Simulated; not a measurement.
One start relaxed at several levels (unnamed code in def2-TZVP with def2 ECPs; the program runs unrestricted): ReC, multiplicity 2.

```xyz
2

Re    -0.0203    -0.0238    -1.1360
C      0.0203     0.0238     1.1360
```
Charge 0, spin multiplicity 2.

Bonds are judged by distance (1.2 times the sum of covalent radii, 1.32 for bridging hydrogen, 1.5 where pieces are held stiffly; atoms across a flat four-ring of two O, N, S or halogen bridges, and doubly bridged s-block atoms, are not joined).

The multiplicity alone is fixed; the levels may sit in different spatial states. CCSD(T) was run as well and is left out as doubtful (T1 = 0.093).

```json
[
 {"level": "PBE", "first stationary point": "minimum", "lowering from it (kcal/mol)": "0.0", "final structure": "same bonds", "point group": "C∞v", "C–Re bonds (Å)": "1.699", "lowest mode (cm⁻¹)": "1054", "rough cost (core-s, shared machine)": "70"},
 {"level": "r2SCAN", "first stationary point": "minimum", "lowering from it (kcal/mol)": "0.0", "final structure": "same bonds", "point group": "C∞v", "C–Re bonds (Å)": "1.692", "lowest mode (cm⁻¹)": "1071", "rough cost (core-s, shared machine)": "90"},
 {"level": "B3LYP (VWN5)", "first stationary point": "minimum", "lowering from it (kcal/mol)": "0.0", "final structure": "same bonds", "point group": "C∞v", "C–Re bonds (Å)": "1.692", "lowest mode (cm⁻¹)": "1063", "rough cost (core-s, shared machine)": "80"},
 {"level": "PBE0", "first stationary point": "minimum", "lowering from it (kcal/mol)": "0.0", "final structure": "same bonds", "point group": "C∞v", "C–Re bonds (Å)": "1.681", "lowest mode (cm⁻¹)": "1090", "rough cost (core-s, shared machine)": "90"}
]
```

Spin–orbit coupling is left out, which matters for heavy atoms.
PBE: At this level the state lies 15.5 kcal/mol above the end found at multiplicity 4.
PBE: <S²> is 1.74 against 0.75 for a pure state, so the energy is that of a mixture of spin states.
r2SCAN: At this level the state lies 17.2 kcal/mol above the end found at multiplicity 4, a state with doubts of its own.
r2SCAN, PBE0: <S²> is 1.76 against 0.75 for a pure state, so the energy is that of a mixture of spin states.
B3LYP (VWN5): At this level the state lies 14.3 kcal/mol above the end found at multiplicity 4.
B3LYP (VWN5): <S²> is 1.73 against 0.75 for a pure state, so the energy is that of a mixture of spin states.
PBE0: At this level the state lies 18.5 kcal/mol above the end found at multiplicity 4, a state with doubts of its own.
